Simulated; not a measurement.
Program: an electronic-structure code.

Input:

```yaml
crystal:
  lattice:
    - [10.86, 0.0, 0.0]
    - [0.0, 10.86, 0.0]
    - [0.0, 0.0, 10.86]
  atoms:
    - { symbol: Si, position: [0.50241388, 0.00508393, -0.00016746] }
    - { symbol: Si, position: [0.62613919, 0.12915995, 0.12710069] }
    - { symbol: Si, position: [0.75091456, 0.25157645, 0.0006834] }
    - { symbol: Si, position: [0.87261924, 0.37687346, 0.12837917] }
    - { symbol: Si, position: [0.75023462, 0.00010868, 0.24925548] }
    - { symbol: Si, position: [0.87457545, 0.12475679, 0.37488782] }
    - { symbol: Si, position: [0.00160336, 0.00101874, 0.00049897] }
    - { symbol: Si, position: [0.12663008, 0.12266705, 0.12845036] }
    - { symbol: Si, position: [0.2504394, 0.24714879, 0.00208474] }
    - { symbol: Si, position: [0.37531071, 0.3764807, 0.12477685] }
    - { symbol: Si, position: [0.50067297, 0.50225383, 0.00058901] }
    - { symbol: Si, position: [0.62731359, 0.62929894, 0.12252983] }
    - { symbol: Si, position: [0.7548554, 0.75244667, -8.495e-05] }
    - { symbol: Si, position: [0.87917897, 0.87621909, 0.12685251] }
    - { symbol: Si, position: [0.252969, -0.00431088, 0.25297565] }
    - { symbol: Si, position: [0.37528645, 0.12567416, 0.3755886] }
    - { symbol: Si, position: [0.49944601, 0.25394372, 0.25269953] }
    - { symbol: Si, position: [0.61061741, 0.38955201, 0.37957141] }
    - { symbol: Si, position: [0.74569114, 0.50309513, 0.25310109] }
    - { symbol: Si, position: [0.87583721, 0.62532607, 0.37561491] }
    - { symbol: Si, position: [0.49989072, -0.00140186, 0.49862895] }
    - { symbol: Si, position: [0.62470817, 0.12548612, 0.62333406] }
    - { symbol: Si, position: [0.74464172, 0.25498861, 0.49874063] }
    - { symbol: Si, position: [0.87368947, 0.37509694, 0.62434376] }
    - { symbol: Si, position: [0.75124118, 0.00111377, 0.74898753] }
    - { symbol: Si, position: [0.87537623, 0.12547023, 0.87525985] }
    - { symbol: Si, position: [-0.00293638, 0.50076287, 0.00201956] }
    - { symbol: Si, position: [0.12644801, 0.62524438, 0.12492815] }
    - { symbol: Si, position: [0.25214978, 0.7505825, 0.00055648] }
    - { symbol: Si, position: [0.37921934, 0.87752423, 0.12217047] }
    - { symbol: Si, position: [-0.00067601, 0.24951775, 0.25084999] }
    - { symbol: Si, position: [0.12458334, 0.37449908, 0.37635288] }
    - { symbol: Si, position: [0.24639695, 0.49630776, 0.2485065], spin: 0.15 }
    - { symbol: As, position: [0.48830618, 0.73891579, 0.25761888] }
    - { symbol: Si, position: [0.62446343, 0.87440173, 0.37173075] }
    - { symbol: Si, position: [0.00486819, -0.00513073, 0.49864375] }
    - { symbol: Si, position: [0.12501279, 0.12365709, 0.6245034] }
    - { symbol: Si, position: [0.24999003, 0.24990027, 0.50114822] }
    - { symbol: Si, position: [0.37164184, 0.37868515, 0.62573213] }
    - { symbol: Si, position: [0.47302547, 0.52240606, 0.4993186] }
    - { symbol: Si, position: [0.61952893, 0.62738072, 0.62296372] }
    - { symbol: Si, position: [0.74848089, 0.74963885, 0.49863583] }
    - { symbol: Si, position: [0.87551604, 0.87466199, 0.62306723] }
    - { symbol: Si, position: [0.24976467, -0.00333264, 0.74749097] }
    - { symbol: Si, position: [0.37505712, 0.1248043, 0.87160376] }
    - { symbol: Si, position: [0.49991702, 0.25145941, 0.74814166] }
    - { symbol: Si, position: [0.62451878, 0.37545489, 0.87529625] }
    - { symbol: Si, position: [0.74665351, 0.49967077, 0.74740743] }
    - { symbol: Si, position: [0.87460779, 0.62503191, 0.87151629] }
    - { symbol: Si, position: [0.00391561, 0.74962831, 0.25266768] }
    - { symbol: Si, position: [0.13956337, 0.86065202, 0.37968559] }
    - { symbol: Si, position: [0.00011521, 0.50003415, 0.50118499] }
    - { symbol: Si, position: [0.12891429, 0.62162177, 0.62583002] }
    - { symbol: Si, position: [0.27255566, 0.72331294, 0.49953311] }
    - { symbol: Si, position: [0.37764371, 0.86966447, 0.62290327] }
    - { symbol: Si, position: [-0.00056431, 0.24954328, 0.75011653] }
    - { symbol: Si, position: [0.12201292, 0.37214309, 0.88063443] }
    - { symbol: Si, position: [0.24676335, 0.49662641, 0.75666829] }
    - { symbol: Si, position: [0.37532661, 0.62531165, 0.8750138] }
    - { symbol: Si, position: [0.50299698, 0.75297874, 0.75445106] }
    - { symbol: Si, position: [0.62851951, 0.87859286, 0.8776763] }
    - { symbol: Si, position: [0.0013935, 0.7499661, 0.74804637] }
    - { symbol: Si, position: [0.12544707, 0.87450819, 0.87518085] }
magnetization:
  spin_polarized: true
total_charge: -9
basis:
  ecutwfc: 420.0
kpoints:
  mp_grid: { grid: [1, 1, 1] }
hamiltonian:
  xc: pbe
  pseudopotentials: { kind: paw, paw: { folder: soft_1 } }
scf:
  occupations: { method: gaussian, width: 0.02 }
  lower_state_search: "off"
  max_iter: 64
neb:
  images: 5
  f_tol: 0.05
  initial_path: idpp
  max_iterations: 8
  spring: { min: 2.0, max: 10.0 }
  final_atoms:
    - { symbol: Si, position: [0.50080754, -0.00057704, 0.00057704] }
    - { symbol: Si, position: [0.62535463, 0.12572658, 0.12464537] }
    - { symbol: Si, position: [0.74993872, 0.25093621, 6.128e-05] }
    - { symbol: Si, position: [0.87372129, 0.37686659, 0.12543009] }
    - { symbol: Si, position: [0.74942296, -0.00057704, 0.24919246] }
    - { symbol: Si, position: [0.87518905, 0.12518905, 0.37453099] }
    - { symbol: Si, position: [0.00093621, -6.128e-05, 6.128e-05] }
    - { symbol: Si, position: [0.12686659, 0.12372129, 0.12543009] }
    - { symbol: Si, position: [0.25073198, 0.24992195, 0.00120299] }
    - { symbol: Si, position: [0.37511384, 0.37610924, 0.1272977] }
    - { symbol: Si, position: [0.49944358, 0.50357451, 0.0042545] }
    - { symbol: Si, position: [0.62259177, 0.63298067, 0.12740823] }
    - { symbol: Si, position: [0.74942296, 0.75080754, 0.00057704] }
    - { symbol: Si, position: [0.87572658, 0.87535463, 0.12464537] }
    - { symbol: Si, position: [0.25357451, -0.0042545, 0.25055642] }
    - { symbol: Si, position: [0.37491301, 0.12411904, 0.37508699] }
    - { symbol: Si, position: [0.49970345, 0.24923873, 0.25029655] }
    - { symbol: Si, position: [0.6227023, 0.37610924, 0.37488616] }
    - { symbol: Si, position: [0.7457455, 0.50357451, 0.25055642] }
    - { symbol: Si, position: [0.87411904, 0.62491301, 0.37508699] }
    - { symbol: Si, position: [0.49944358, -0.0042545, 0.49642549] }
    - { symbol: Si, position: [0.62456991, 0.12372129, 0.62313341] }
    - { symbol: Si, position: [0.74879701, 0.24992195, 0.49926802] }
    - { symbol: Si, position: [0.87380919, 0.37449726, 0.62550274] }
    - { symbol: Si, position: [0.74993872, -6.128e-05, 0.74906379] }
    - { symbol: Si, position: [0.87523755, 0.12523755, 0.87476245] }
    - { symbol: Si, position: [-7.805e-05, 0.50073198, 0.00120299] }
    - { symbol: Si, position: [0.12610924, 0.62511384, 0.1272977] }
    - { symbol: Si, position: [0.25357451, 0.74944358, 0.0042545] }
    - { symbol: Si, position: [0.38298067, 0.87259177, 0.12740823] }
    - { symbol: Si, position: [1.943e-05, 0.25001943, 0.25021229] }
    - { symbol: Si, position: [0.12452592, 0.37452592, 0.37666796] }
    - { symbol: Si, position: [0.24991512, 0.49991512, 0.25361168] }
    - { symbol: As, position: [0.38880179, 0.63880179, 0.36119821] }
    - { symbol: Si, position: [0.62259177, 0.87259177, 0.36701933] }
    - { symbol: Si, position: [-7.805e-05, -0.00120299, 0.49926802] }
    - { symbol: Si, position: [0.12449726, 0.12380919, 0.62550274] }
    - { symbol: Si, position: [0.24924013, 0.24840973, 0.50075987] }
    - { symbol: Si, position: [0.37333204, 0.37452592, 0.62547408] }
    - { symbol: Si, position: [0.49638832, 0.49991512, 0.50008488] }
    - { symbol: Si, position: [0.6227023, 0.62511384, 0.62389076] }
    - { symbol: Si, position: [0.7457455, 0.74944358, 0.49642549] }
    - { symbol: Si, position: [0.87372129, 0.87456991, 0.62313341] }
    - { symbol: Si, position: [0.25073198, -0.00120299, 0.75007805] }
    - { symbol: Si, position: [0.37546901, 0.12518905, 0.87481095] }
    - { symbol: Si, position: [0.49978771, 0.25001943, 0.74998057] }
    - { symbol: Si, position: [0.62456991, 0.37686659, 0.87627871] }
    - { symbol: Si, position: [0.74879701, 0.50073198, 0.75007805] }
    - { symbol: Si, position: [0.87518905, 0.62546901, 0.87481095] }
    - { symbol: Si, position: [-0.00076127, 0.74970345, 0.25029655] }
    - { symbol: Si, position: [0.12610924, 0.8727023, 0.37488616] }
    - { symbol: Si, position: [-0.00159027, 0.49924013, 0.50075987] }
    - { symbol: Si, position: [0.12452592, 0.62333204, 0.62547408] }
    - { symbol: Si, position: [0.24991512, 0.74638832, 0.50008488] }
    - { symbol: Si, position: [0.37511384, 0.8727023, 0.62389076] }
    - { symbol: Si, position: [-0.00026241, 0.24973759, 0.75026241] }
    - { symbol: Si, position: [0.12449726, 0.37449726, 0.87619081] }
    - { symbol: Si, position: [0.24924013, 0.49924013, 0.75159027] }
    - { symbol: Si, position: [0.37491301, 0.62491301, 0.87588096] }
    - { symbol: Si, position: [0.49970345, 0.74970345, 0.75076127] }
    - { symbol: Si, position: [0.62535463, 0.87535463, 0.87427342] }
    - { symbol: Si, position: [1.943e-05, 0.74978771, 0.74998057] }
    - { symbol: Si, position: [0.12686659, 0.87456991, 0.87627871] }
  order_check: true
```

Launched with:

```bash
$ dft run input.yaml --threads 4 --pin off --max-ram 10240MiB --backend cpu --events-out ev --progress --plain --runs-dir out
```

Question: Does this input run?

Answer: The run did not converge.

```
[...]
Error: did not converge after 64 iterations: dr2 = 5.63e-4 (threshold 1.00e-7), under the density mixer `msr1`, which `scf.mixing.algorithm: auto` chose by the deck's other keys (type `scf.mixing.algorithm: msr1` to keep it); raise `scf.max_iter`, which need not help a stalled SCF, or adjust the mixing (`scf.mixing`) or, under a smearing, its width (`scf.occupations.width`, in either direction: another width is another result); at 1 of the mixer's solves, the last at iteration 64, it left a …
```

The PBE path search behind this (63 atoms in its input) lasted 2 min of wall time on 4 threads of Arm Neoverse V1, with a peak memory of 1.8 GiB. The host was shared with other jobs. The program was a development build.
